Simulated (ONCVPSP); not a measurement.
**Pseudopotential generation for phosphorus: ONCV, LDA (Perdew-Wang 92), scalar-relativistic.**

- Element: phosphorus (P)
- Generator: ONCVPSP 4.0.1
- Type: optimised norm-conserving Vanderbilt (ONCV)
- Functional: LDA (Perdew-Wang 92)
- Relativity: scalar-relativistic
- Frozen core: [Ne]
- Valence charge: 5
- Reference configuration: 3s2 3p3
- Partial waves: 3s: rc 1.40 bohr, ncon 4, nbas 7, qcut 5.1 1/bohr, 3 projectors, debl 2.1 Ha; 3p: rc 2.00 bohr, ncon 4, nbas 9, qcut 3.6 1/bohr, 2 projectors, debl 0.7 Ha; d scattering state at 0.02 Ha: rc 1.55 bohr, ncon 4, nbas 6, qcut 7.4 1/bohr, 2 projectors, debl 3.5 Ha
- Local potential: polynomial inside 1.35 bohr (lpopt 5, dvloc0 3 Ha)
- Core correction: none

All-electron outer shells of the reference configuration (LDA (PZ), scalar-relativistic, ld1.x):

| shell | level (eV) | outermost node (bohr) | outermost maximum (bohr) |
| --- | --- | --- | --- |
| 2s | -173.14 | 0.14 | 0.42 |
| 2p | -124.52 | – | 0.35 |
| 3s | -14.02 | 0.66 | 1.56 |
| 3p | -5.60 | 0.64 | 1.83 |

Question: Is a potential produced?

Answer: No. ONCVPSP 4.0.1 stopped with "test_data: must have ncon+3 <= nbas <= ncon+5, l= 2": the input breaks a rule of the program on the basis size: nbas must lie between ncon + 3 and ncon + 5.

Timing: the ONCVPSP run behind this lasted 0.01 s of wall time on one thread (processor not recorded).
